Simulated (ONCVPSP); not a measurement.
# Before and after: ONCV potential for actinium

Ac (Z = 89), optimised norm-conserving Vanderbilt (ONCV), made with ONCVPSP 4.0.1 (revPBE, fully relativistic). Core [Xe] 4f14 5d10, reference 6s2 6p6 6d1 7s2. Waves: 6s+7s: rc 2.95 bohr, ncon 5, nbas 9, qcut 3.8 1/bohr, 3 projectors, debl 1 Ha; 6p: rc 2.10 bohr, ncon 3, nbas 6, qcut 4 1/bohr, 2 projectors, debl 1.2 Ha; 6d: rc 3.05 bohr, ncon 5, nbas 10, qcut 3.6 1/bohr, 1 projector; f scattering state at 0.04 Ha: rc 2.10 bohr, ncon 3, nbas 7, qcut 5.5 1/bohr, local. Local part: the f channel. Core correction: Teter function, fcfact 4.75, rcfact 1.75.

Open shells are filled in proportion to 2j + 1.

Change: all radii but the core radius scaled by about 1.08 (s 3.20, p 2.28, d 3.30, f 2.28 bohr).

Cutoffs: the cutoffs (Ha) at which the residual kinetic energy of the hardest occupied pseudo-wave falls to 1 and 0.1 mHa per electron; they do not see the model core or the augmentation charge, which bear on the density cutoff. Errors are all-electron minus pseudo energies relative to the spin-unpolarised reference configuration.

What does the change do?

The potential gets softer (9.6 Ha and 27 Ha → 7.2 Ha and 20 Ha); the lowest positive-energy flag moves from p1/2 at 6.4 eV to p1/2 at 1.1 eV; the errors of the 3 common tests hardly move; neither file shows a bound ghost. A larger radius leaves more room for a smooth pseudo-wave, so fewer plane waves are needed.

| quantity | base | changed |
| --- | --- | --- |
| cutoff, loose | 9.6 Ha | 7.2 Ha |
| cutoff, tight | 27 Ha | 20 Ha |
| loose cutoff by channel | s 5.4 Ha, p 9.6 Ha, d 3.9 Ha | s 4.7 Ha, p 7.2 Ha, d 4.0 Ha |
| bound ghosts | none | none |
| GHOST(+) flags under 300 eV | p1/2 at 6.4 eV, p3/2 at 10.3 eV, s at 96.8 eV | p1/2 at 1.1 eV, p3/2 at 6.3 eV, d5/2 at 71.2 eV, s at 72.0 eV, d3/2 at 73.2 eV |
| tests with a reliable result | 3 of 4 | 3 of 4 |
| error for 6s2 6p6 6d1 7s1, meV [ΔE 6.19 eV] | -10 | -11 |
| error for 6s2 6p6 6d1 7s0, meV [ΔE 17.31 eV] | -95 | -97 |
| error for 6s2 6p6 6d1.5 7s1.5, meV [ΔE 0.86 eV] | -4.3 | -4.4 |
| rms error of d²Exc/dni dnj with the model core, mHa | 1.73 | 1.71 |

Base: The cutoffs count occupied waves only; projector 1 of the f channel, the hardest unoccupied one, needs 46 Ha at the loose tolerance. Changed file: The cutoffs count occupied waves only; projector 1 of the f channel, the hardest unoccupied one, needs 20 Ha at the loose tolerance.

Cost: of two timed runs behind this, the shorter took 5.7 s of wall time and the longer 5.9 s, on one thread (processor not recorded).
